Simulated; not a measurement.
`C[Si](N)(S)Cl` + CH₄ → `C[Si](C)(S)Cl` + NH₃  (formal exchange of groups at the Si–N bond)

Isolated molecules relaxed with PBE0-D4/def2-TZVP; ΔE leaves out vibrations. CBS: MP2 limit from def2 TZ/QZ plus the TZ coupled-cluster correction, frozen cores. This one scheme is used for every species. DFT in def2-TZVPP. Each species was taken in one conformer, which may not be the lowest.

Task: Is it downhill or uphill in electronic energy at CCSD(T)/CBS, and by how much? (Estimate.)

Result: Computed: Uphill: ΔE = +62.8 kJ/mol.

Task: What do these levels give: PBE-D4, ωB97X-V, ωB97M-V, B2PLYP, PBE, PBE0, MP2/def2-TZVPP, SCS-MP2/def2-TZVPP, CCSD/def2-TZVPP, CCSD(T)/def2-TZVPP, MP2/CBS(def2), CCSD/CBS(def2)? (Estimate.)

Result: Computed: PBE-D4 58.7, ωB97X-V 63.7, ωB97M-V 64.0, B2PLYP 66.6, PBE 59.1, PBE0 60.9, MP2/def2-TZVPP 63.9, SCS-MP2/def2-TZVPP 65.3, CCSD/def2-TZVPP 63.7, CCSD(T)/def2-TZVPP 62.6, MP2/CBS(def2) 64.2, CCSD/CBS(def2) 63.9 kJ/mol.

Largest T1 diagnostic among the species: 0.010.

In def2-TZVPP, CCSD(T) changes the Hartree–Fock value by −10.2 kJ/mol (the triples alone add −1.1 kJ/mol) and MP2 changes it by −8.9 kJ/mol.

Wall times of runs on species here (4 to 12 atoms): B97M-V/def2-TZVPP single point (3 runs), 1 to 7.5 s each; CCSD(T)/def2-TZVPP single point (4 runs), 0.55 s to 3.3 min each. They ran on 2 to 4 threads of various AMD EPYC and Arm Neoverse processors (where recorded). Some hosts were shared, and the program was a development build.
